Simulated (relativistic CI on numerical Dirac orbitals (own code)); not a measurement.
## Sensitivity of the levels of Fl53+ to α and to the nuclear radius

Method of calculation: Dirac-Coulomb-Breit CI, orbitals from a KLI potential per configuration, derivatives by finite differences, unscaled Slater integrals, QED left out (own radial code, finite nucleus).

Configuration list (outside the closed core [Kr] 4d10): 4f¹⁴5s, 4f¹⁴5p, 4f¹⁴5d, 4f¹³5s², 4f¹⁴5f, 4f¹²5s5p², 4f¹³5s5p, 4f¹³5p². Levels of other configurations are missing.

With x = (α/α₀)² − 1 an excitation energy changes as ω = ω₀ + qx; K = 2q/ω₀ is the relative enhancement. Terms are leading LS components, so labels can repeat. The field-shift factor is F = δν/δ⟨r²⟩ for the transition from the lowest level.

Lowest level 4f¹⁴5s ²S1/2.

| Level | ω₀ (cm⁻¹) | q (cm⁻¹) | K | F (GHz/fm²) |
| --- | --- | --- | --- | --- |
| 4f¹⁴5p ²P°1/2 | 970935 | 207600 | 0.428 | -33500 |
| 4f¹³5s² ²F°7/2 | 3322896 | -6.056e+06 | -3.64 | 45000 |
| 4f¹⁴5p ²P°3/2 | 3521610 | 4.802e+06 | 2.73 | -43800 |
| 4f¹³5s² ²F°5/2 | 3657673 | -5.753e+06 | -3.15 | 45200 |
| 4f¹³5s5p ⁴D7/2 | 4189276 | -5.88e+06 | -2.81 | 11800 |
| 4f¹³5s5p ²G9/2 | 4258195 | -5.859e+06 | -2.75 | 11600 |
| 4f¹³5s5p ²G7/2 | 4260790 | -5.851e+06 | -2.75 | 11600 |
| 4f¹³5s5p ²D5/2 | 4264846 | -5.854e+06 | -2.75 | 11600 |
| 4f¹³5s5p ⁴G5/2 | 4526354 | -5.576e+06 | -2.46 | 11900 |
| 4f¹³5s5p ²G7/2 | 4595090 | -5.555e+06 | -2.42 | 11800 |
| 4f¹³5s5p ²D5/2 | 4601142 | -5.542e+06 | -2.41 | 11700 |
| 4f¹³5s5p ⁴F3/2 | 4604727 | -5.531e+06 | -2.4 | 11700 |
| 4f¹⁴5d ²D3/2 | 4959092 | 4.903e+06 | 1.98 | -43600 |

At this charge energies of transitions that change n are usually good to better than 1 %, and those within a shell (Δn = 0) to a few per cent.
